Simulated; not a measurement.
Reactions of C2H6GeOSi, SMILES `[OH][GeH2][C]#C[SiH3]`.

Calculated with an electronic-structure code (gas phase, PBE0-D4/def2-TZVP geometries, no zero-point term in ΔE). CCSD(T)/CBS is the MP2 limit (def2-TZVPP, def2-QZVPP) plus CCSD(T) − MP2 in def2-TZVPP, frozen cores. This one scheme is used for every species. Functionals use def2-TZVPP. For Ge, Se outer-core shells are correlated without core-valence functions, which leaves a few kJ/mol of doubt a bond. Scalar relativity is left out up to krypton. One conformer a species, not always the lowest.

```json
{"reaction": "`[OH][GeH2][C]#C[SiH3]` + `NC(=O)[SiH2]Cl` → `N[C](=O)[GeH2][OH]` + `[SiH3]C#C[SiH2]Cl`", "ωB97M-V (kcal/mol)": "-2.3", "B2PLYP (kcal/mol)": "-2.4", "PBE-D4 (kcal/mol)": "-2.8"}
{"reaction": "`[OH][GeH2][C]#C[SiH3]` + `OC1=CC1` → `[SiH3]OC1=CC1` + `C#[C][GeH2][OH]`", "ωB97M-V (kcal/mol)": "-9.9", "B2PLYP (kcal/mol)": "-10.0", "PBE-D4 (kcal/mol)": "-6.7"}
{"reaction": "`[OH][GeH2][C]#C[SiH3]` + `[OH][GeH2][F]` → `[OH][GeH2][GeH2][OH]` + `FC#C[SiH3]`", "ωB97M-V (kcal/mol)": "48.7", "B2PLYP (kcal/mol)": "50.6", "PBE-D4 (kcal/mol)": "42.0"}
{"reaction": "`[OH][GeH2][C]#C[SiH3]` + `C[SeH]` → `C[Se][GeH2][OH]` + `C#C[SiH3]`", "ωB97M-V (kcal/mol)": "-11.5", "B2PLYP (kcal/mol)": "-10.7", "PBE-D4 (kcal/mol)": "-12.6"}
{"reaction": "`[OH][GeH2][C]#C[SiH3]` → `C#C[SiH3]` + `[OH][GeH]`", "ωB97M-V (kcal/mol)": "26.8", "B2PLYP (kcal/mol)": "26.8", "PBE-D4 (kcal/mol)": "26.0"}
{"reaction": "`[OH][GeH2][C]#C[SiH3]` + `O[SiH2]O[SiH](O)O` → `[OH][GeH2][O][SiH](O)O` + `O[SiH2]C#C[SiH3]`", "ωB97M-V (kcal/mol)": "10.8", "B2PLYP (kcal/mol)": "10.7", "PBE-D4 (kcal/mol)": "9.2"}
{"reaction": "`[OH][GeH2][C]#C[SiH3]` → `C#[C][GeH2][OH]` + `[SiH2]`", "ωB97M-V (kcal/mol)": "64.6", "B2PLYP (kcal/mol)": "65.7", "PBE-D4 (kcal/mol)": "66.9"}
{"reaction": "`[OH][GeH2][C]#C[SiH3]` + H₂ → `[SiH3]C#[C][GeH3]` + H₂O", "ωB97M-V (kcal/mol)": "1.1", "B2PLYP (kcal/mol)": "1.5", "PBE-D4 (kcal/mol)": "0.7"}
{"reaction": "`[OH][GeH2][C]#C[SiH3]` + `C=CCl` → `[SiH3]C#[C][GeH3]` + `O/C=C\\Cl`", "ωB97M-V (kcal/mol)": "17.7", "B2PLYP (kcal/mol)": "19.0", "PBE-D4 (kcal/mol)": "14.7"}
{"reaction": "`[OH][GeH2][C]#C[SiH3]` + `O[SiH2]SS` → `[OH][GeH2][S]S` + `O[SiH2]C#C[SiH3]`", "ωB97M-V (kcal/mol)": "-1.9", "B2PLYP (kcal/mol)": "-2.4", "PBE-D4 (kcal/mol)": "-2.6"}
```

Question: Give the CCSD(T)/CBS values in the same order. (Estimate.)

Answer: Computed: -2.2, -10.2, 51.6, -11.4, 29.1, 11.2, 66.0, 0.5, 19.3, -1.8 kcal/mol.

Largest T1 diagnostic: 0.016, for `[OH][GeH]`.

Wall-clock times of runs on species here (2 to 12 atoms): PBE-D4/def2-TZVPP single point (25 runs), 0.1 to 16 s each on 2 to 4 threads, plus one NVIDIA H100 GPU for 2 of the runs; B97M-V/def2-TZVPP single point (19 runs), 0.15 to 12 s each on 2 to 4 threads; MP2/def2-QZVPP single point (18 runs), 4.9 to 28 s each on 2 to 4 threads, plus one NVIDIA H100 GPU for 2 of the runs; PBE0-D4/def2-TZVP vibrational analysis (19 runs), 0.15 s to 5.9 min each on 2 to 4 threads. They ran on various AMD EPYC, Arm Neoverse and Intel Xeon processors (where recorded). Some hosts and some GPUs were shared, and the program was a development build.
